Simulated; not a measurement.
`[SiH3]N[CH2][GeH3]` + `CC(=O)O` → `CC(=O)[O][GeH3]` + `CN[SiH3]` at 600 K and 1 bar (ligand exchange at a Ge–C bond).

Gas-phase electronic energies from the program, PBE0-D4/def2-TZVP geometries. CCSD(T)/CBS adds triple-zeta CCSD(T) − MP2 to the extrapolated MP2 energy (def2 sets, frozen cores). For Ge outer-core shells are correlated without core-valence functions, which leaves a few kJ/mol of doubt a bond. Scalar relativity is left out up to krypton. One conformer a species, not always the lowest.

```tsv
species	CCSD(T)/CBS energy (Eh)	H − E (kJ/mol)	S (J/(mol·K))
`[SiH3]N[CH2][GeH3]`	-2463.35379	313.4	477.7
`CC(=O)O`	-228.87529	204.1	348.2
`CC(=O)[O][GeH3]`	-2306.19992	259.9	443.6
`CN[SiH3]`	-386.04948	257.3	374.7
```

H − E and S are ideal-gas, rigid-rotor, harmonic terms from PBE0-D4/def2-TZVP, for one conformer and one mirror image of each species. 1 Eh = 2625.50 kJ/mol, R = 8.31446 J/(mol·K).

Problem. By hand: ΔE, ΔH, ΔS and ΔG.

Solution. ΔE = (-2306.19992) + (-386.04948) − (-2463.35379) − (-228.87529) = -0.02032 Eh = -53.4 kJ/mol. Δ(H − E) = 259.9 + 257.3 − 313.4 − 204.1 = -0.3, so ΔH = -53.7 kJ/mol. ΔS = 443.6 + 374.7 − 477.7 − 348.2 = -7.6 J/(mol·K). ΔG = -53.7 − 600 × (-7.6)/1000 = -49.1 kJ/mol.

Problem. By hand: the equilibrium constant, and the temperature at which ΔG would vanish if ΔH and ΔS stayed fixed.

Solution. log₁₀ K = −ΔG/(RT ln 10) = 4.3. ΔG = 0 at ΔH/ΔS = 7066 K, far beyond where these terms or the molecules hold.

The number of gas molecules stays the same, so ΔS is small and ΔH decides. A doubt of 5 kJ/mol in ΔE shifts log₁₀ K by 0.4 here. Other conformers and mirror images would add mixing entropy, several J/(mol·K) or more a flexible species. Modes under 60 cm⁻¹, often nearly free rotors, make the harmonic entropy too high. These are equilibria of isolated gas molecules and say nothing of rates. Largest T1 diagnostic: 0.015 (customary marks: 0.02 for closed shells, 0.045 for open ones).

Wall times of runs on species here (8 to 13 atoms): PBE0-D4/def2-TZVP relaxation (4 runs), 22 to 52 s each; PBE0-D4/def2-TZVP vibrational analysis (4 runs), 43 s to 3.2 min each. They ran on 2 to 4 threads of Arm Neoverse V1 (where recorded). Some hosts were shared, and the program was a development build.
